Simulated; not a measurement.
Values are calculated unless marked as measured or tabulated.
Rf5+, configuration [Rn] 5f13.

Level of theory: Dirac Kohn-Sham, PBEsol, spin-unpolarised, spherical densities, finite nucleus; open shells fill j = l - 1/2 first; Fermi nuclear charge, rms radius 5.95 fm (estimated from 0.836 A^(1/3) + 0.57 fm) (a radial shooting solver on a logarithmic mesh with Libxc functionals).

Energy parts (eV):
total: -1053052.84
kinetic: 1396768.98
electron-nucleus: -2812746.96
Hartree: 379109.61
exchange-correlation: -16184.47

Orbitals (lengths in bohr, moments of r in powers of bohr):
orbital  occ.  eigenvalue (eV)       <r^4>
1s1/2       2        -157132.3   9.903e-08
2s1/2       2        -30875.52  0.00001251
2p1/2       2        -29968.89   6.797e-06
2p3/2       4        -22781.09  0.00001646
3s1/2       2        -8131.235   0.0004455
3p1/2       2        -7700.566   0.0003666
3p3/2       4        -5992.500   0.0006950
3d3/2       4        -5315.840   0.0004256
3d5/2       6        -4998.437   0.0005052
4s1/2       2        -2257.985    0.008549
4p1/2       2        -2053.583    0.008398
4p3/2       4        -1581.692     0.01470
4d3/2       4        -1260.431     0.01439
4d5/2       6        -1178.765     0.01660
4f5/2       6        -755.4310     0.01469
4f7/2       8        -732.2207     0.01571
5s1/2       2        -579.6689      0.1334
5p1/2       2        -492.6518      0.1507
5p3/2       4        -365.7186      0.2672
5d3/2       4        -238.4747      0.3898
5d5/2       6        -219.8713      0.4579
6s1/2       2        -133.1665       2.816
6p1/2       2        -105.2389       4.041
6p3/2       4         -82.6321       7.821
5f5/2       6         -76.5516       1.637
5f7/2       7         -73.4034       1.827

The highest occupied level is 5f7/2 at -73.403 eV. Summed over all electrons, <r^2> = 39.99 bohr^2, which gives a Langevin (diamagnetic) susceptibility term of -31.7 x 10^-6 cm^3/mol. The density falls to 0.001 e/bohr^3 at r = 2.94 bohr. The electron density at the nucleus is 1.716e+07 e/bohr^3.

The calculation behind this took 0.16 s (wall time) on one thread (processor not recorded).
